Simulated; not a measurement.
Input file for the program: R-PBE/def2-TZVPP on BFH2 (SMILES BF), atoms moved off the minimum.

Input:
```yaml
crystal:
  periodic: [false, false, false]
  atoms:
    - {symbol: B, position_ang: [-0.05325683, -0.27405876, -0.43820033]}
    - {symbol: H, position_ang: [-1.14782679, -0.34062323, -1.04619611]}
    - {symbol: H, position_ang: [0.81610506, -0.89642637, -1.01104737]}
    - {symbol: F, position_ang: [0.11452986, 0.33740169, 0.62295338]}
basis:
  gaussian:
    orbitals: def2-TZVPP
hamiltonian:
  xc: {name: PBE}
scf: {lower_state_search: off}
output: {forces: true}
```

The head of its log:

```
WARN dft: RAYON_NUM_THREADS=1 ignored (pool sized by the plan → 1); use --threads N
Functional definition: PBE
these checks for a lower state are left out or cut short: stability, starts, cluster_reference, orbital_swaps, neighbouring_geometries, increment
integrals: 0.01 GiB planned
443 factors; their error is unknown
mean field: 0.16 GiB planned
mean field evaluation 1: about -3422.1327 eV, gradient 2.9e1 eV
mean field evaluation 2: about -3421.2776 eV, gradient 4.2e1 eV
```

**Question.** Give the final energy of this run.

**Answer.** -125.8210 hartree.
